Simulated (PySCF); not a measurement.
An unknown is described by computed data only.

Elements present: C, H, O and Si. Monoisotopic mass: 148.0376 u.

| Quantity | Value |
| --- | --- |
| UV, first state | lowest singlet excitation: 6.40 eV (194 nm, f = 0.002) [TDDFT CAM-B3LYP/def2-SVPD] |
| Valence photoelectron | vertical ionisation energy: 9.20 eV [ΔSCF CAM-B3LYP/def2-SVPD] |
| Rotational structure | rotational constants A, B, C: 2.909, 0.819, 0.679 GHz [PBE0-D3(BJ)/def2-SVP] |
| Polarisability | 106.2 au [CAM-B3LYP/def2-SVPD] |
| Triplet | lowest triplet excitation (Tamm–Dancoff): 6.08 eV [TDA CAM-B3LYP/def2-SVPD] |
| 13C NMR | chemical shifts (computed TMS as zero) by class: 76.3 (1 C), 69.3 (1 C), 62.6 (1 C), 11.3 (1 C) ppm [GIAO PBE0/pcSseg-1] |
| NMR, other nuclei | isotropic shieldings of nuclei other than C and H, by class: 282 (1 O), 323 (1 O), 384 (1 Si), 396 (1 Si) ppm [GIAO PBE0/pcSseg-1] |

Gas-phase values; electronic properties from PySCF, density fitting. Levels stand in brackets. The structure is a single PBE0-D3(BJ)/def2-SVP conformer in the gas phase; no vibrational or solvent corrections. NMR values are class means; diastereotopic atoms form classes of their own.

Question: Which formula fits the mass and the elements?

Answer: C4H12O2Si2 (calculated 148.0376). No other formula that holds each of these elements comes within 0.0003 u with a fitting electron parity and a possible valence count.

Question: What is the compound? Reason from the data.

Answer: Numbering: `[SiH3:1][O:2][C@H:3]1[CH2:4][O:5][CH2:6][CH2:7][SiH2:8]1`. Its formula, C4H12O2Si2, gives 1 degree of unsaturation: 1 ring and 0 π bonds in the structure found. 4 carbons fall into 4 classes; from least to most shielded: ring sp3 carbon bound to oxygen [C4] (76.3 ppm), ring sp3 carbon bound to oxygen [C6] (69.3 ppm), ring sp3 carbon bound to oxygen [C3] (62.6 ppm), ring sp3 carbon bound to silicon [C7] (11.3 ppm). The other shieldings belong to: 282 ppm, cyclic ether oxygen [O5]; 323 ppm, silyl ether oxygen [O2]; 384 ppm, oxygen-bound silicon [Si1]; 396 ppm, SiH2 silicon [Si8]. The first electron is taken from the HOMO, whose largest Löwdin shares are 0.24 on the silyl ether oxygen, 0.18 on an sp3 carbon bound to oxygen, 0.17 on the cyclic ether oxygen and 0.10 on the SiH2 silicon. The optimised geometry has point group C1 and is an asymmetric top. Structure: `[SiH3]O[C@H]1COCC[SiH2]1`. Computed isomers that give other values at the same levels: `[SiH3]O[C@@H]1C[SiH2]CCO1` (rotational constant A: 2.526 GHz; this holds for the one conformer computed). The assignments are read from this structure; whether some other isomer fits the data as well wasn't checked. The mirror image fits equally.

Wall time of the runs with 20 atoms in the input: PBE0/pcSseg-1 NMR shielding, 91 s; PBE0-D3(BJ)/def2-SVP geometry optimisation (2 runs), 4.4 to 5.3 min each; TDDFT CAM-B3LYP/def2-SVPD, 9.9 min. They ran on one thread of Arm Neoverse N1. The times give a sense of scale, and aren't a controlled comparison. The hosts were shared with other jobs, which can slow a run.
